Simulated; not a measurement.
Problem. The bohrium ion Bh1.5+, 105.5 electrons, occupied as [Rn] 5f14 6d3.5 7s1 7p1 (fractional occupations, a model configuration). Calculated with a radial shooting solver on a logarithmic mesh with Libxc functionals: scalar-relativistic Kohn-Sham, r2SCAN, spin-unpolarised, spherical densities, finite nucleus; meta-GGA in the generalised Kohn-Sham scheme; Fermi nuclear charge, rms radius 5.97 fm (estimated from 0.836 A^(1/3) + 0.57 fm). Some entries of the table are withheld. Estimate them.

| orbital | occ. | eigenvalue (hartree) | <1/r> (bohr^-1) | r(max) (bohr) |
|---|---|---|---|---|
| 1s | 2 | -6249.384 | 166.9 | 0.005937 |
| 2s | 2 | -1246.223 | 39.44 | 0.03746 |
| 2p | 6 | -965.8656 | (1) | 0.03389 |
| 3s | 2 | -330.6148 | 14.23 | 0.1076 |
| 3p | 6 | -255.0746 | 11.51 | 0.1146 |
| 3d | 10 | -204.4807 | 10.43 | (2) |
| 4s | 2 | -92.54939 | 6.227 | 0.2385 |
| 4p | 6 | -68.00160 | 5.200 | 0.2629 |
| 4d | 10 | -48.63466 | 4.666 | 0.2655 |
| 4f | 14 | -29.99457 | 4.312 | 0.2254 |
| 5s | 2 | -23.20777 | 2.908 | 0.4802 |
| 5p | 6 | -15.22256 | 2.425 | 0.5435 |
| 5d | 10 | -8.33292 | 2.060 | (3) |
| 6s | 2 | -4.27783 | 1.281 | 0.9776 |
| 6p | 6 | -2.26942 | 0.9867 | 1.186 |
| 5f | 14 | -1.99018 | 1.579 | 0.6846 |
| 7s | 1 | -0.75044 | 0.4872 | 2.316 |
| 6d | 3.5 | -0.71527 | 0.6544 | 1.596 |
| 7p | 1 | (4) | 0.3512 | 3.129 |

Solution. 
(1) 2p <1/r> (bohr^-1): 29.47
(2) 3d r(max) (bohr): 0.09472
(3) 5d r(max) (bohr): 0.6001
(4) 7p eigenvalue (hartree): -0.41176

Run time: the run behind this took 0.23 s on one thread (processor not recorded).
